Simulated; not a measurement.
Ti4+, 18 electrons, occupied as [Ar] (the NIST ground configuration).

All-electron calculation, scalar-relativistic Kohn-Sham, PBEsol, spin-unpolarised, spherical densities, point nucleus. Program: a radial shooting solver on a logarithmic mesh with Libxc functionals.

Energy parts (eV):
| part | energy |
|---|---|
| total | -23109.436 |
| kinetic | 23304.633 |
| electron-nucleus | -54001.909 |
| Hartree | 8662.552 |
| exchange-correlation | -1074.711 |

Orbitals (lengths in bohr, moments of r in powers of bohr; r(max) is where P^2 peaks):
orbital,occ.,eigenvalue (eV),r(max)
1s,2,-4916.965,0.04559
2s,2,-591.8307,0.2692
2p,6,-499.4013,0.2197
3s,2,-113.7283,0.8580
3p,6,-89.3035,0.8817
3d,0,-52.2276,0.8792
4s,0,-36.9658,2.223

The highest occupied level is 3p at -89.303 eV. The density falls to 0.001 e/bohr^3 at r = 2.52 bohr. For comparison, the ionisation energy in NIST's Atomic Spectra Database is 99.30 eV (measured). In exact Kohn-Sham theory the highest level is minus the ionisation energy, but local and semilocal functionals leave it too shallow, through self-interaction and a potential that decays too fast; potentials with the right tail come closer. Summed over all electrons, <r^2> = 10.43 bohr^2, which gives a Langevin (diamagnetic) susceptibility term of -8.26 x 10^-6 cm^3/mol.

The run behind this needed 0.08 s of wall time on one thread (processor not recorded).
